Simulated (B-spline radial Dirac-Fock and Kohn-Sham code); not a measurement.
Model: Dirac-Fock (average of configuration) total-energy differences with a finite nucleus, the Breit interaction including its frequency dependence, and self-energy and vacuum-polarisation corrections. Program: a radial atomic solver. Electron correlation is not included.

Question: Identify the element and charge state from the binding energies below (tabulated ground configuration; the least bound level is included).

```tsv
level	binding energy (eV)
K	43859.9
L1	7424.1
L3	6500.7
M4	1292.8
N2	533.3
N3	509.1
N5	388.9
```

Answer: Nd¹⁴⁺: Z = 60 with 46 electrons, [Kr] 4d10. The hydrogen-like estimate √(E/Ry) = 56.8 for the K level lies 3.2 below Z (screening lowers it, relativity raises it); the outermost level, at 388.9 eV, fixes the charge.

Question: Identify the element and charge state from the binding energies below (tabulated ground configuration; the least bound level is included).

```tsv
level	binding energy (eV)
L1	25802.4
M3	5516.8
N1	2275.6
N2	2088.9
N3	1772.6
O2	813.1
O4,5	595.3
```

Answer: Bk²²⁺: Z = 97 with 75 electrons, [Xe] 4f14 5d7.

Question: An atom or ion in its tabulated ground configuration has these computed binding energies (the last is its least bound level). Which is it?

```tsv
level	binding energy (eV)
L2	1812.2
L3	1787.9
M1	736.7
```

Answer: Zn¹⁹⁺: Z = 30 with 11 electrons, [Ne] 3s1.

Question: Identify the element and charge state from the binding energies below (tabulated ground configuration; the least bound level is included).

| level | binding energy (eV) |
| --- | --- |
| 1s | 32050.4 |
| 2s | 5183.3 |
| 2p1/2 | 4851.0 |
| 3s | 1240.5 |
| 3d3/2 | 813.5 |
| 4p1/2 | 335.2 |
| 4d | 243.5 |

Answer: Te¹¹⁺: Z = 52 with 41 electrons, [Kr] 4d5. The hydrogen-like estimate √(E/Ry) = 48.5 for the K level lies 3.5 below Z (screening lowers it, relativity raises it); the outermost level, at 243.5 eV, fixes the charge.

Question: An atom or ion in its tabulated ground configuration has these computed binding energies (the last is its least bound level). Which is it?

| level | binding energy (eV) |
| --- | --- |
| 2p1/2 | 6865.0 |
| 2p3/2 | 6605.9 |
| 3s | 2898.9 |

Answer: Sb⁴⁰⁺: Z = 51 with 11 electrons, [Ne] 3s1.
